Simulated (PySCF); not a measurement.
Compound: Ga(OEt2)H3, C4H13GaO.
Bonds: Ga1–O2, O2–C3, O2–C5, C3–C4, C5–C6. Hydrogens: H17, H18, H19 on Ga1; H7, H8 on C3; H9, H10, H11 on C4; H12, H13 on C5; H14, H15, H16 on C6.

Lines to be assigned: C 1s: 291.02 (area 2), 292.74 (area 2) eV; O 1s: 539.28 eV.

The calculation used delta-SCF UKS SCAN, pcX-2 on the ionised atom, pcseg-1 elsewhere, spin-free X2C (PySCF 2.14.0). Geometry: PBE0-D3(BJ)/def2-SVP, one conformer, isolated molecule.

(1) Which carbon gives which C 1s line?

## Answers

(1) 291.02 eV: C4/C6 (carbon bonded to C and 3 H); 292.74 eV: C3/C5 (carbon bonded to C, O and 2 H). Lowest listed C 1s: C4/C6, bonded to C and 3 H. Highest, 1.72 eV above it: C3/C5, bonded to O, C and 2 H.

Bonded neighbours of each site: O2: 2 C and Ga; C3/C5: O, C and 2 H; C4/C6: C and 3 H.

**Question.** Which photon wavelength matches the C 1s of C3/C5 threshold?

**Answer.** λ = hc/E = 12398.42 eV Å / 292.74 eV = 42.353 Å.

One atom of each set of topologically equivalent atoms was ionised and stands for the set; in this conformer not all members are related by symmetry, and their own values weren't computed. No level of gallium is listed.

Timing: the PySCF run behind this (19 atoms in its input) took 1.7 min on one thread of Intel Xeon at 2.5 GHz, with a peak memory of 0.78 GiB. The host was shared with other jobs.
